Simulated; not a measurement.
Species: Db IV. Configuration: [Rn] 5f14 6d2. Calculated with a radial shooting solver on a logarithmic mesh with Libxc functionals: scalar-relativistic Kohn-Sham, SCAN, spin-polarised, spherical densities, finite nucleus; open shells are filled with parallel spins first (spin-orbit coupling, left out, can overturn this in heavy ions); meta-GGA in the generalised Kohn-Sham scheme; Fermi nuclear charge, rms radius 5.96 fm (estimated from 0.836 A^(1/3) + 0.57 fm).

Normalised radial functions P(r) = r R(r), r in bohr:

r         6s down
0.001597   0.1363
0.002165   0.1518
0.002934   0.1628
0.003976   0.1646
0.005388   0.1512
0.007303   0.1152
0.009897   0.0509
0.01341   -0.0414
0.01803   -0.1439
0.02444   -0.2252
0.03312   -0.2231
0.04489   -0.0874
0.06084    0.1535
0.08245    0.3281
0.1117     0.2020
0.1514    -0.2169
0.2036    -0.4558
0.276     -0.0731
0.374      0.5628
0.5069     0.4648
0.6869    -0.4328
0.931     -1.1153
1.262     -0.9949
1.71      -0.4903
2.299     -0.1446
3.116     -0.0208
4.223     -0.0013
5.723     0.0000

6s down: eigenvalue -109.94 eV, 5 radial nodes at r = 0.0118, 0.0505, 0.131, 0.285, 0.601 bohr, <r> = 1.11 bohr, 90 % of the charge inside 1.58 bohr.

Empty levels of this run are not shown, since the potential may be unsettled where no density lies.

The calculation behind this took 0.41 s of wall time on one thread of Arm Neoverse N1. The host was shared, so the time is rough.
